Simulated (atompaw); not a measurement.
# How hard is this O PAW (atompaw) potential?

| Quantity | Value |
| --- | --- |
| Element | oxygen (O) |
| Generator | atompaw 4.2.0.5 |
| Type | PAW |
| Functional | PBE |
| Relativity | scalar-relativistic |
| Frozen core | [He] |
| Valence charge | 6 |
| Reference configuration | 2s2 2p1 (charge +3) |
| Partial waves | 2s (bound): rc 1.30 bohr; 2s channel at -3.35 Ry: rc 1.30 bohr; 2p (bound): rc 1.30 bohr; 2p channel at -4.45 Ry: rc 1.30 bohr |
| Local potential | vpsmatchnc scheme with l = 2 at -0.5 Ry, radius 1.10 bohr |
| Core correction | smooth core density matched at 1.10 bohr |
| Augmentation charge | sinc compensation charge, radius 1.05 bohr; PAW radius 1.30 bohr; waves and projectors: custom polynom2 7 10 vanderbiltortho |

The pseudo-atom Hamiltonian at the reference potential is diagonalised in spherical Bessel functions j_l(qr) that vanish at 20 bohr, with q² up to the cutoff. All-electron valence levels (Ry): 2s -5.8424, 2p -4.7743.

**Question.** How do the lowest levels (Ry) of each channel move with the cutoff, and are there ghosts?

**Answer.**

```
cutoff (Ry)     s #1     p #1     d #1     d #2     f #1     f #2  Σ f·Δε (mRy)
          8  -5.6608  -3.4996  -1.2177  -0.6227  -0.5895  -0.3741        1637.9
         21  -5.8419  -4.7503  -1.2697  -0.6443  -0.5907  -0.3751          24.8
         45  -5.8423  -4.7711  -1.2800  -0.6486  -0.5907  -0.3751           3.3
         80  -5.8424  -4.7720  -1.2815  -0.6493  -0.5907  -0.3751           2.3
        140  -5.8424  -4.7724  -1.2817  -0.6493  -0.5907  -0.3751           1.8
        260  -5.8424  -4.7738  -1.2817  -0.6493  -0.5907  -0.3751           0.4
        400  -5.8424  -4.7741  -1.2817  -0.6493  -0.5907  -0.3751           0.0
```

Result: no extra level below or beside the all-electron valence levels (s, p, d, f tested); 10 mRy is reached at 25 Ry and 1 mRy at 200 Ry.

Run time: the atompaw run behind this needed 0.47 s on one thread (processor not recorded).
